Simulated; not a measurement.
Ideal-gas functions of CH₄FNZn, SMILES `[NH2][Zn][CH2]F` at 800 K and 1 bar, from a frequency run at PBE0-D4/def2-TZVP.

Molar mass 114.44 g/mol, point group Cs (symmetry number 1), electronic degeneracy 1, moments of inertia 18.112, 226.647, 238.923 u Å². Harmonic wavenumbers (cm⁻¹, unscaled): 67, 104, 142, 258, 339, 540, 642, 689, 734, 1029, 1249, 1274, 1464, 1560, 3037, 3088, 3574, 3667.

Use S(trans) = R[1.5 ln M + 2.5 ln T − 1.1517]; rotational temperatures θ = 24.2544 K / I; S(rot) = R[ln(√π/σ · √(T³/θAθBθC)) + 1.5]; for each mode x = 1.438777 ν̃/T, S = R[x/(eˣ − 1) − ln(1 − e⁻ˣ)] and H = RT x/(eˣ − 1); 1 cm⁻¹ = 0.0119627 kJ/mol; R = 8.31446 J/(mol·K).

Question: By hand: the entropy, in J/(mol·K).

Answer: Translation 188.5. Rotation: θ = 1.3391, 0.107, 0.1015 K, giving 118.2. Vibration, mode by mode: 25.91, 22.27, 19.69, 14.77, 12.56, 8.88, 7.57, 7.04, 6.58, 4.29, 3.14, 3.03, 2.32, 2.02, 0.23, 0.21, 0.10, 0.09, in all 140.7. Electronic 0.0. Sum 447.4 J/(mol·K).

Question: By hand: H − E and G − E in kJ/mol, counted from the electronic energy.

Answer: Zero-point energy ½ × 23457 × 0.0119627 = 140.3; thermal vibration 51.0; translation, rotation and pV give 4 RT = 26.6. H − E = 217.9 kJ/mol, and G − E = 217.9 − 800 × 447.4/1000 = -140.0 kJ/mol.

Vibration gives 31 % of the entropy, 67.9 J/(mol·K) of it from the modes under 150 cm⁻¹: soft modes count most, and the harmonic formula is weakest for them. The sum counts one conformer and one mirror image; others add a mixing term.

Wall-clock times of runs on this molecule (8 atoms): PBE0-D4/def2-TZVP vibrational analysis, 2 min; PBE0-D4/def2-TZVP relaxation, 2.4 min. They ran on 2 threads of Arm Neoverse V2. The hosts were shared with other jobs. The program was a development build.
